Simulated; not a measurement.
Rb30+, configuration 1s1.5 2s2 2p3 3d0.5 (fractional occupations, a model configuration). Method: Dirac Kohn-Sham, PBE, spin-unpolarised, spherical densities, point nucleus; open shells fill j = l - 1/2 first; computed with a radial shooting solver on a logarithmic mesh with Libxc functionals.

Normalised radial functions P(r) = r R(r) (large component), r in bohr:

```
   r/bohr * 2s1/2, o 3s1/2 (the largest magnitude, 2.58, reaches the edge; | marks zero, & curves that meet)
 0.002603                             | o *
 0.002911                             | o  *
 0.003256                             |  o *
 0.003613                             |  o *
 0.004042                             |  o  *
 0.004485                             |  o  *
 0.005016                             |   o  *
 0.005566                             |   o   *
 0.006225                             |   o   *
 0.006963                             |    o   *
 0.007726                             |    o    *
 0.008642                             |    o    *
 0.009589                             |     o    *
  0.01073                             |     o     *
   0.0119                             |     o     *
  0.01331                             |      o     *
  0.01489                             |      o     *
  0.01652                             |      o      *
  0.01848                             |      o      *
   0.0205                             |      o      *
  0.02293                             |      o      *
  0.02545                             |      o     *
  0.02846                             |     o     *
  0.03184                             |    o     *
  0.03533                             |    o    *
  0.03951                             |  o    *
  0.04384                             | o  *
  0.04904                             |o*
  0.05441                            &|
  0.06086                         *o  |
  0.06808                     *  o    |
  0.07554                 *    o      |
  0.08449             *      o        |
  0.09375         *         o         |
   0.1049      *           o          |
   0.1164    *            o           |
   0.1301  *               o          |
   0.1456  *                o         |
   0.1615   *                  o      |
   0.1807    *                    o   |
   0.2005       *                     o
   0.2242          *                  |    o
   0.2488             *               |        o
   0.2783                 *           |            o
   0.3113                    *        |                o
   0.3454                       *     |                  o
   0.3863                         *   |                  o
   0.4286                           * |                 o
   0.4794                            *|               o
    0.532                            *|            o
    0.595                             *         o
   0.6656                             *      o
   0.7385                             *   o
    0.826                             * o
   0.9166                             *o
    1.025                             *o
    1.138                             &
    1.272                             &
```

2s1/2: eigenvalue -3770.1 eV, 1 radial node at r = 0.0531 bohr, <r> = 0.168 bohr, 90 % of the charge inside 0.258 bohr. 3s1/2 (empty): eigenvalue -1561.8 eV, 2 radial nodes at r = 0.0506, 0.200 bohr, <r> = 0.397 bohr, 90 % of the charge inside 0.575 bohr.

Cost: the calculation behind this took 0.08 s on one thread (processor not recorded).
